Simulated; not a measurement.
Geometry optimisation, DFT PBE, scalar-relativistic, plane waves, PAW.

input.yaml

```yaml
crystal:
  lattice:
    - [7.4, 0.0, 0.0]
    - [-3.7, 6.408588, 0.0]
    - [0.0, 0.0, 15.9]
  atoms:
    - { symbol: Sn, position: [0.0, 0.0, 0.1540881] }
    - { symbol: S, position: [0.3333333, 0.1666667, 0.245283] }
    - { symbol: S, position: [0.1666667, 0.3333333, 0.0628931] }
    - { symbol: Sn, position: [0.0, 0.5, 0.1540881] }
    - { symbol: S, position: [0.3333333, 0.6666667, 0.245283] }
    - { symbol: S, position: [0.1666667, 0.8333333, 0.0628931] }
    - { symbol: Sn, position: [0.5, 0.0, 0.1540881] }
    - { symbol: S, position: [0.8333333, 0.1666667, 0.245283] }
    - { symbol: S, position: [0.6666667, 0.3333333, 0.0628931] }
    - { symbol: Sn, position: [0.5, 0.5, 0.1540881] }
    - { symbol: S, position: [0.8333333, 0.6666667, 0.245283] }
    - { symbol: S, position: [0.6666667, 0.8333333, 0.0628931] }
    - { symbol: Ti, position: [0.5182928, 4.83e-05, 0.3597484], spin: 1.0 }
magnetization:
  spin_polarized: true
basis:
  ecutwfc: 420.0
kpoints:
  mp_grid: { grid: [2, 2, 1] }
hamiltonian:
  xc: pbe
scf:
  occupations: { method: fermi_dirac, width: 0.05 }
  lower_state_search: "off"
relax:
  f_tol: 0.03
  max_steps: 60
  adjacent_minimum: "off"
```

Command:

```bash
$ dft run input.yaml --threads 2 --pin off --max-ram 5120MiB --backend cpu --events-out ev --progress --plain --runs-dir out
```

Question: Where does it end, and by what steps?

Answer: The forces met the threshold. Limits of this set-up: coarse k mesh, slab without dipole correction, a typed lattice constant that wasn't relaxed here. After 9 steps the energy has fallen by 3.369 eV; Ti13 moved furthest, 1.11 Å.

```
step  energy less start (eV)  largest force component (eV/Å)  accepted
   0                  0.0000                           2.107       yes
   1                 -1.0037                           2.064       yes
   2                 -1.5786                           2.247       yes
   3                 -2.0920                           1.384       yes
   4                 -2.7134                           1.559       yes
   5                 -3.1514                           1.458       yes
   6                 -3.2974                           0.967       yes
   7                 -3.3241                           0.517       yes
   8                 -3.3667                           0.094       yes
   9                 -3.3686                           0.019       yes
```

```xyz
13
Lattice="7.4000 0.0000 0.0000 -3.7000 6.4086 0.0000 0.0000 0.0000 15.9000" Properties=species:S:1:pos:R:3
Sn 0.010 -0.023 2.565
S 1.775 1.117 4.294
S 0.011 2.136 1.097
Sn -1.860 3.216 2.565
S 0.011 4.174 4.294
S -1.933 5.287 0.930
Sn 3.710 0.000 1.964
S 5.645 1.117 4.294
S 3.710 2.244 0.930
Sn 1.881 3.216 2.566
S 3.711 4.272 4.069
S 1.954 5.287 0.931
Ti 3.710 0.000 4.622
```

Whether the end is a true minimum wasn't checked by a vibrational analysis.

Time of the run: 87 s on 2 threads of Intel(R) Xeon(R) 6975P-C (Granite Rapids) (shared host), peak memory 1.4 GiB.
